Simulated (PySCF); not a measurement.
## Electronic absorption of C5H4F3NO

C₅H₄F₃NO.
Bonds: N1–C2, C2–O3 (double), C2–C4, C4–C5 (triple), C5–C6, C6–C7, C7–F8, C7–F9, C7–F10. Hydrogens: H11, H12 on N1; H13, H14 on C6.

Computed, not measured: PySCF, TDDFT B3LYP/def2-SVPD, vertical, gas phase, core orbitals frozen in the response. One conformer (not necessarily the lowest) at the GFN2-xTB geometry, without solvent, vibrations or thermal averaging. Torsions of this conformer, `[NH2:1][C:2](=[O:3])[C:4]#[C:5][CH2:6][C:7]([F:8])([F:9])[F:10]`: C5–C6–C7–F8 60°, H–N1–C2–O3 180°, H–N1–C2–O3 0°.

| state | E (eV) | E (kJ/mol) | λ (nm) | f | symmetry | main configurations (H = HOMO, L = LUMO) |
| --- | --- | --- | --- | --- | --- | --- |
| S1 | 4.85 | 468 | 255.8 | 0.0001 | – | H→L (99%) |
| S2 | 5.86 | 566 | 211.5 | 0.0004 | – | H-3→L (98%) |
| S3 | 6.02 | 581 | 205.9 | 0.046 | A′ | H-2→L (61%), H→L+1 (28%) |
| S4 | 6.32 | 609 | 196.3 | 0.094 | A′ | H-1→L (79%) |
| S5 | 6.67 | 644 | 185.8 | 0.0022 | A″ | H-2→L+1 (88%) |
| S6 | 6.96 | 672 | 178.1 | 0.0064 | A″ | H-1→L+1 (95%) |
| S7 | 6.97 | 673 | 177.8 | 0.019 | A′ | H→L+2 (88%) |
| S8 | 7.16 | 690 | 173.3 | 0.152 | A′ | H→L+1 (51%), H-3→L+1 (14%), H-1→L (13%) |

Triplets (Tamm–Dancoff): T1 4.44 eV, H→L (97%); T2 4.69 eV, H-1→L (55%), H-2→L (39%); T3 4.88 eV, H-2→L (51%), H-1→L (41%).

The lowest singlet lies at 4.85 eV (256 nm, ultraviolet) and is dark (f under 0.0005); its leading configuration is HOMO→LUMO (99%). The most intense listed level is S8 at 7.16 eV (173 nm, f = 0.152), 2.31 eV above S1. It is the last of those listed, so stronger ones may follow. Löwdin shares by element: HOMO oxygen 64%, carbon 28% or more; LUMO carbon 58% or more, oxygen 18% (atoms not listed hold the other 23%). The listed states span 2.31 eV, and the widest gap between neighbours is 1.01 eV (S1 to S2). Orbital energies (eV): HOMO-3 -8.73, HOMO-2 -8.41, HOMO-1 -8.14, HOMO -7.73, LUMO -1.34, LUMO+1 -0.15, LUMO+2 0.03. Of the 8 states listed, 4 reach f = 0.01 and 2 stay under 0.0005. Symmetry labels in Cs follow from the direction of the transition dipole and are given only for states with f of 0.002 or more. Singlets were solved by full linear response, triplets in the Tamm–Dancoff approximation.

Run time: the TDDFT B3LYP/def2-SVPD run behind this (14 atoms in its input) took 84 s (wall time) on one thread (processor not recorded).
